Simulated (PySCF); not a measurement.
Job file and geometry (Å, from GFN2-xTB) of an NMR shielding run on SMILES [C@H](C)(Br)C[SiH2][SiH2][SiH2]F, C$_{3}$H$_{12}$BrFSi$_{3}$, GIAO PBE0/pcSseg-1 NMR shielding, non-relativistic, gas phase (PySCF 2.14.0, density-fitted response routines); density fitting, a coarse starting grid and PySCF grid level 2 are the driver's defaults:

```
$ OMP_NUM_THREADS=1 python probes_run.py task.json out

{"job": {"kind": "nmr", "xc": "PBE0", "basis": "pcSseg-1"}, "charge": 0, "multiplicity": 1}
C     -2.527970     0.183355    -0.008415
C     -1.415542    -0.667521     0.567647
Br    -2.232184    -1.973983     1.840750
C     -0.618085    -1.416307    -0.470833
Si     0.273634    -0.277708    -1.726985
Si     1.373670     1.443813    -0.612446
Si     2.901043     0.770729     0.988681
F      2.548224    -0.784861     1.270289
H     -3.145025     0.605069     0.782896
H     -3.163678    -0.412307    -0.661311
H     -2.103390     1.002473    -0.587871
H     -0.761342    -0.067824     1.205891
H     -1.276465    -2.104428    -1.005260
H      0.133472    -2.029991     0.030280
H      1.193128    -1.160519    -2.456823
H     -0.725473     0.161759    -2.714659
H      0.388646     2.346538     0.019351
H      2.046667     2.313433    -1.589407
H      2.802469     1.362976     2.318671
H      4.303052     0.715984     0.589550
```

Task: Write the output of this run.

Result: 
```
coarse grid: 77072 points
cycle   1  E = -3662.7537705407  dE = -8.560e-01  |g| = 9.057e-01  |ddm| = 3.964e+00
cycle   2  E = -3662.6893406804  dE =  6.443e-02  |g| = 9.730e-01  |ddm| = 1.324e+00
cycle   3  E = -3662.8280557744  dE = -1.387e-01  |g| = 2.363e-01  |ddm| = 9.517e-01
cycle   4  E = -3662.8355034377  dE = -7.448e-03  |g| = 4.248e-02  |ddm| = 1.737e-01
cycle   5  E = -3662.8357851346  dE = -2.817e-04  |g| = 1.201e-02  |ddm| = 3.793e-02
cycle   6  E = -3662.8358180187  dE = -3.288e-05  |g| = 2.115e-03  |ddm| = 1.103e-02
cycle   7  E = -3662.8358187119  dE = -6.932e-07  |g| = 8.217e-04  |ddm| = 2.601e-03
final grid: 158544 points
cycle   8  E = -3662.8359365042  dE =  4.857e-08  |g| = 1.229e-03  |ddm| = 3.226e-03
cycle   9  E = -3662.8359360827  dE =  4.216e-07  |g| = 1.814e-03  |ddm| = 2.832e-03
cycle  10  E = -3662.8359368659  dE = -7.832e-07  |g| = 1.354e-04  |ddm| = 1.687e-03
cycle  11  E = -3662.8359368708  dE = -4.962e-09  |g| = 1.437e-05  |ddm| = 1.573e-04
cycle  12  E = -3662.8359368709  dE = -4.002e-11  |g| = 6.397e-06  |ddm| = 2.177e-05
converged SCF energy = -3662.8359368709

GIAO shielding tensors (ppm)
atom      isotropic    diamagn.    paramagn.     s11        s22        s33       span
  0 C      156.541     247.991     -91.450    138.630    150.709    180.283     41.653
  1 C      121.183     244.058    -122.875     80.417    117.960    165.172     84.755
  2 Br    1933.224    3122.495   -1189.271   1223.184   1600.141   2976.347   1753.163
  3 C      158.443     253.585     -95.142    139.056    155.579    180.693     41.637
  4 Si     422.392     880.938    -458.546    393.767    410.549    462.859     69.092
  5 Si     483.567     882.422    -398.856    460.125    492.055    498.520     38.395
  6 Si     333.141     877.709    -544.568    243.873    316.055    439.497    195.624
  7 F      428.377     475.854     -47.477    362.381    460.369    462.381    100.001
  8 H       29.732      29.383       0.348     24.721     28.436     36.037     11.316
  9 H       30.087      30.024       0.063     27.131     28.191     34.939      7.809
 10 H       30.197      31.440      -1.243     24.671     29.975     35.946     11.275
 11 H       27.408      32.080      -4.672     21.724     26.083     34.418     12.694
 12 H       29.992      31.529      -1.537     25.093     30.843     34.041      8.948
 13 H       29.680      32.092      -2.412     24.906     29.974     34.159      9.253
 14 H       27.592      29.552      -1.960     24.053     25.233     33.491      9.437
 15 H       27.514      29.965      -2.450     23.471     26.172     32.900      9.429
 16 H       28.261      30.882      -2.621     24.591     27.225     32.967      8.376
 17 H       28.553      29.338      -0.785     24.757     25.579     35.321     10.564
 18 H       25.819      27.915      -2.096     22.655     24.237     30.566      7.910
 19 H       25.924      27.235      -1.311     22.169     24.459     31.143      8.974
```

Relativistic effects, spin–orbit coupling among them, are left out; they matter for Br and for the light atoms bonded to it.

Size and cost of the density-fitted run: 241 basis functions, 120 s wall time on 1 thread of an Arm Neoverse N1, shared host; peak memory 1.2 GiB.
